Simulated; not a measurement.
Final energies of Mo(O)3 in kcal/mol relative to the state "singlet", each level at its own relaxed geometry (unnamed code in def2-TZVP with def2 ECPs; open shells unrestricted; singlets unrestricted at PBE, unrestricted at r2SCAN, unrestricted at B3LYP (VWN5), unrestricted at PBE0). A star marks a level that ends at another structure (bonds, symmetry or shape) than PBE0. These are local relaxations, not a global search.

The multiplicity alone is fixed; the levels may sit in different spatial states of the open shells.

The structure taken as zero, at PBE0/def2-TZVP with def2 ECPs:

```xyz
4

Mo     0.2358    -0.1854    -0.2726
O     -1.1690    -1.1046    -0.0590
O     -0.1534     1.3556    -0.8538
O      1.0867    -0.0656     1.1853
```
Charge 0, spin multiplicity 1.

```csv
state,ends at PBE0 as,PBE,r2SCAN,B3LYP (VWN5),PBE0
singlet,"bonds of the start, pyramidal, angles summing to 331° (C3v)",0.0,0.0,0.0,0.0
quintet,"bonds of the start, trigonal planar (C2v)",118.9,106.6,100.2,?
triplet,"bonds of the start, pyramidal, angles summing to 346° (Cs)",43.5*,39.5,37.2,?
```

Estimate the withheld PBE0 energies.


- quintet, PBE0: 99.4
- triplet, PBE0: 37.6

* triplet, PBE: same bonds, pyramidal, angles summing to 338° (C3v); against PBE0: Mo–O 1.76 against 1.68/1.89 Å, perhaps another electronic state.

Spin–orbit coupling is left out, which matters for heavy atoms.
